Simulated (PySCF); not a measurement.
Isomers of C6H7FSi.

All values: PBE0/pcSseg-1 (PySCF) at GFN2-xTB geometries, gas phase, one conformer each.

(1) Rank by LUMO energy, lowest first.
A. `[F:1][CH2:2][SiH2:3][C:4]#[C:5][C:6]1=[CH:7][CH2:8]1` with F1–C2–Si3–C4 178°
B. `Fc1ccccc1[SiH3]`
C. `C(C1=CC[SiH2]1)#CCF`

(2) Rank by the lowest IAO charge on any atom, lowest value first.
A. `FCC#CC1=CC[SiH2]1`
B. `[CH:1]#[C:2][Si@@H:3]1[C@@H:4]([F:5])[C@@H:6]1[CH:7]=[CH2:8]` with C4–C6–C7–C8 151°
C. `Fc1ccccc1[SiH3]`
D. `C#C[Si@@H]1C(F)=C[C@@H]1C`

(3) Rank by HOMO energy, lowest first.
A. `[CH:1]#[C:2][Si@@H:3]1[C@@H:4]([F:5])[C@@H:6]1[CH:7]=[CH2:8]` with C4–C6–C7–C8 151°
B. `FC1=CC=CC=C1[SiH3]`
C. `[F:1][CH2:2][SiH2:3][C:4]#[C:5][C:6]1=[CH:7][CH2:8]1` with F1–C2–Si3–C4 178°
D. `FCC#CC1=CC[SiH2]1`

Answers

(1) A (-1.69 eV), C (-0.93 eV), B (-0.78 eV).

(2) A (-0.537 e), D (-0.416 e), B (-0.360 e), C (-0.312 e).

(3) B (-7.35 eV), C (-7.09 eV), D (-6.84 eV), A (-6.61 eV).

All values together:

```
                        SMILES  μ (D)  HOMO (eV)  LUMO (eV)  lowest IAO charge (e)  highest IAO charge (e)  lowest Hirshfeld charge (e)  highest Hirshfeld charge (e)
               Fc1ccccc1[SiH3]   1.66      -7.35      -0.78             -0.312 (C)             +0.611 (Si)                   -0.112 (C)                   +0.305 (Si)
             FC[SiH2]C#CC1=CC1   2.43      -7.09      -1.69             -0.346 (C)             +0.784 (Si)                   -0.151 (C)                   +0.362 (Si)
C#C[Si@@H]1[C@@H](F)[C@@H]1C=C   2.09      -6.61      -0.81             -0.360 (C)             +0.786 (Si)                   -0.154 (C)                   +0.345 (Si)
     C#C[Si@@H]1C(F)=C[C@@H]1C   2.03      -7.40      -0.72             -0.416 (C)             +0.876 (Si)                   -0.152 (C)                   +0.384 (Si)
             FCC#CC1=CC[SiH2]1   2.22      -6.84      -0.93             -0.537 (C)             +0.767 (Si)                   -0.163 (C)                   +0.364 (Si)
```

Conformers: `[F:1][CH2:2][SiH2:3][C:4]#[C:5][C:6]1=[CH:7][CH2:8]1` with F1–C2–Si3–C4 178°; `[CH:1]#[C:2][Si@@H:3]1[C@@H:4]([F:5])[C@@H:6]1[CH:7]=[CH2:8]` with C4–C6–C7–C8 151°.

Time and hardware: 5 timed runs behind this (PBE0/pcSseg-1 NMR shielding; inputs of 15 atoms) took 23 to 55 s of wall time each (median 47 s), on one thread of various Arm Neoverse processors. The hosts were shared with other jobs, which can slow a run.
